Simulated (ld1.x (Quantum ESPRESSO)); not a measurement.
# Reading a pseudo-wave (Ra (Z = 88))

Columns: radius, all-electron u(r) and pseudo u(r) of the 7p shell (level -2.75 eV) of radium in the configuration [Rn] 6d0 7s1.5 7p0; PBE, scalar-relativistic, TM scheme, ld1.x (Quantum ESPRESSO) 7.5.

| r (bohr) | all-electron | pseudo |
| --- | --- | --- |
| 0.210 | 0.0385 | -0.0037 |
| 0.420 | -0.0021 | -0.0143 |
| 0.630 | -0.1238 | -0.0303 |
| 0.840 | -0.0677 | -0.0496 |
| 1.050 | 0.0531 | -0.0697 |
| 1.260 | 0.1520 | -0.0885 |
| 1.470 | 0.2036 | -0.1045 |
| 1.680 | 0.2104 | -0.1173 |
| 1.890 | 0.1834 | -0.1274 |
| 2.100 | 0.1342 | -0.1362 |
| 2.310 | 0.0724 | -0.1456 |
| 2.520 | 0.0053 | -0.1573 |
| 2.730 | -0.0623 | -0.1732 |
| 2.940 | -0.1272 | -0.1947 |
| 3.150 | -0.1874 | -0.2225 |
| 3.360 | -0.2419 | -0.2564 |
| 3.570 | -0.2902 | -0.2943 |
| 3.780 | -0.3321 | -0.3327 |
| 3.990 | -0.3677 | -0.3678 |
| 4.200 | -0.3972 | -0.3972 |
| 4.410 | -0.4208 | -0.4208 |
| 4.620 | -0.4388 | -0.4388 |
| 4.830 | -0.4516 | -0.4516 |
| 5.040 | -0.4596 | -0.4596 |
| 5.250 | -0.4634 | -0.4634 |
| 5.460 | -0.4634 | -0.4634 |

Task: How many radial nodes do the two functions have?

Result: The all-electron 7p function has n − l − 1 = 5 (the table is too coarse to show those close to the nucleus); the pseudo-wave has 0, since the states of the same l below it are removed with the core.

Task: At about which radius was the pseudo-wave matched?

Result: 4.15 bohr, where the columns begin to agree (steps of 0.21 bohr).

Task: Is the pseudo-wave norm-conserving?

Result: Yes: the TM scheme keeps the norm inside the radius equal to the all-electron one, which fixes the energy derivative of the logarithmic derivative at the level.

Time and hardware: the calculation behind this took 2 s (wall time) on one thread (processor not recorded).
